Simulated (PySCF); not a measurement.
## Computed properties of CH6O2Si3, SMILES O=C1O[SiH2][Si@H]1[SiH3]

CH₆O₂Si₃, SMILES O=C1O[SiH2][Si@H]1[SiH3]. Coordinates come from a B3LYP-D3(BJ)/def2-SVP optimisation. The structure was generated by enumeration; whether it is a known compound was not checked. Other conformers were not sampled. All values are computed for the isolated molecule unless a solvent is named; none is compared with measurement here.

**Structure.** All 30 harmonic modes at B3LYP-D3(BJ)/def2-SVP (PySCF) are real, so it is a minimum. With heavy atoms numbered as in [O:1]=[C:2]1[O:3][SiH2:4][Si@H:5]1[SiH3:6], the shortest bond between them is O1–C2 at 1.192 Å and the longest Si5–Si6 at 2.346 Å.

**Vibrations.** The strongest infrared lines (harmonic, unscaled, degenerate partners summed) lie at 1878 cm⁻¹ (371 km/mol, C 61 %, O 39 %), 873 cm⁻¹ (309 km/mol, H 90 %, Si 9 %), 1071 cm⁻¹ (233 km/mol, C 50 %, O 33 %, H 14 %). The softest mode is at 65 cm⁻¹ and the zero-point energy is 40.5 kcal/mol.

**Electronic structure.** r2SCAN/def2-TZVP (PySCF) places the frontier levels at -6.44 and -1.99 eV, a gap of 4.45 eV, and gives a dipole moment of 3.90 D and a mean polarisability of 103.5 bohr³. PBE/def2-TZVP (PySCF) at the same geometry gives -6.19 and -2.15 eV, so its gap is 0.41 eV narrower. An orbital gap is neither the optical nor the fundamental gap.

**Excitations.** TDDFT-B3LYP/def2-SVPD (PySCF) has S1 at 4.57 eV (271 nm, f = 0.003, weak); the most intense of the 10 singlets computed lies at 6.07 eV (f = 0.14). T1 (TDA) is at 4.00 eV. TDDFT-PBE/def2-SVPD (PySCF) puts S1 at 4.32 eV. No vertical singlet excitation falls in the visible range (under 3.1 eV).

**NMR.** GIAO shifts at HF/pcSseg-1 (PySCF) (non-relativistic, atoms alike by connectivity averaged): ¹³C at 188.8 ppm against TMS; ¹H from 4.0 to 5.1 ppm against TMS; ²⁹Si from -92.9 to -16.9 ppm against TMS.

**Solvation.** SMD-PBE0/def2-SVP (PySCF) gives -1.7 kcal/mol in water, -5.0 kcal/mol in acetone, -4.0 kcal/mol in methanol (1 M in both phases, gas-phase geometry); of these solvents acetone holds the molecule best.
